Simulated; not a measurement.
Fractional charge and spin in the 6s shell of radon: the spin-up occupation runs from 0 to 1 and the spin-down occupation from 0 to 1; the fullest corner is Rn+, [Xe] 4f14 5d10 6p(up 2.5, down 2.5) 6s(up 1, down 1). Calculated with a radial shooting solver on a logarithmic mesh with Libxc functionals: scalar-relativistic Kohn-Sham, LDA (Slater exchange, Perdew-Wang correlation), spin-polarised, spherical densities, finite nucleus; Fermi nuclear charge, rms radius of each element as measured or else 0.836 A^(1/3) + 0.57 fm. Energy (eV) minus the two flat planes that join the four corners (they meet along the diagonal where the two added fractions sum to one electron); zero is where a piecewise linear energy would lie.

down \ up,0,0.5,1
0,0.000,-1.392,0.000
0.5,-1.392,0.172,-1.305
1,0.000,-1.305,0.000

Corners above the fullest one (they belong to Rn2+ and the next ion): (up 1, down 0) 36.208 eV, (up 0, down 1) 36.208 eV, (up 0, down 0) 83.898 eV. With half an added electron in each spin the energy lies 0.172 eV from the planes, and with half an added electron in spin up alone -1.392 eV. The planes are only a guide here: the flat-plane condition holds for ground states with one frontier orbital, while this shell lies below other occupied shells, so the corners above the fullest one are inner-hole states and not the ground states of those ions.

Cost: 6 timed runs behind this took 0.27 to 0.29 s of wall time each (median 0.29 s), on one thread (processor not recorded).
